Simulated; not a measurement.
Results of a calculation; reference values are marked as such.
Neutral protactinium inside a hard spherical wall (all orbitals vanish at R), configuration held at [Rn] 5f2 6d1 7s2 and not refilled when levels cross. Code: a radial shooting solver on a logarithmic mesh with Libxc functionals. Model: scalar-relativistic Kohn-Sham, PBE, spin-unpolarised, spherical densities, finite nucleus; Fermi nuclear charge, rms radius 5.6995 fm. Eigenvalues in eV, with the zero of energy where the potential of the charges vanishes at infinity; a dash marks a level that is unbound or too diffuse for the functional's potential to be trusted. A positive occupied level is held by the wall or, in an anion where self-interaction has pushed it up, behind a barrier. The pressure on the wall is -dE/dV.

R (bohr)  E (hartree)  kinetic (hartree)    e(6p)   e(7s)   e(6d)   e(5f)  e(7p, empty)  e(7d, empty)  pressure (GPa)
free      -27190.5879          31795.223  -22.411  -4.156  -2.371  -2.362        -1.167             -               0
10        -27190.5849          31795.251  -22.232  -4.016  -2.214  -2.184        -0.748         3.174          0.0689
8         -27190.5669          31795.373  -21.670  -3.503  -1.706  -1.618         0.311         6.186           0.740
4         -27189.2515          31801.091  -12.784  14.121   9.602   8.314        27.455        50.015             251
3.5       -27187.9515          31806.440   -7.634  27.660  17.119  14.059        45.676        74.342             723
3         -27184.9402          31818.111    2.307  54.711  31.737  24.223        79.787        117.19            2370
2.5       -27177.2282          31845.762   24.013  112.55  63.116  43.214        148.79        199.19            9200

Cost: 7 timed runs behind this took 0.22 to 0.25 s of wall time each (median 0.22 s), on one thread (processor not recorded).
